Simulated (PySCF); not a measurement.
2-methylidene-1,3-dithiole (C4H4S2), SMILES S1C(SC=C1)=C. Heavy atoms are numbered as in [CH2:1]=[C:2]1[S:3][CH:4]=[CH:5][S:6]1. Hydrogens are named by the atom that carries them.

Geometry: TPSSh-D3(BJ)/def2-SVP.

Level of theory: r2SCAN/def2-TZVP (PySCF).

Atomic charges (e), one atom of each kind:

```csv
atom,Löwdin,IAO,meta-Löwdin,Mulliken
C1 (CH2),-0.30,(withheld),-0.35,-0.41
C2,-0.62,-0.22,-0.16,0.11
S3,0.64,(withheld),0.22,0.03
C4 (CH),-0.45,-0.30,-0.25,-0.16
H on C1,0.13,(withheld),0.13,0.14
H on C4,0.14,0.18,0.15,0.15
```

Problem. Some entries are withheld; supply them. (The exact figures need the calculation; the answer reports its results.)

Solution. 
- C1 (CH2), IAO: -0.41
- S3, IAO: 0.27
- H on C1, IAO: 0.16

Computed Mayer and Wiberg (Löwdin basis) orders of the bonds:
```
bond   Mayer  Wiberg
-----  -----  ------
C1–C2   1.69    2.10
C2–S3   1.10    1.42
S3–C4   1.14    1.50
C4–C5   1.83    2.04
C2–S6   1.10    1.42
C5–S6   1.14    1.50
```
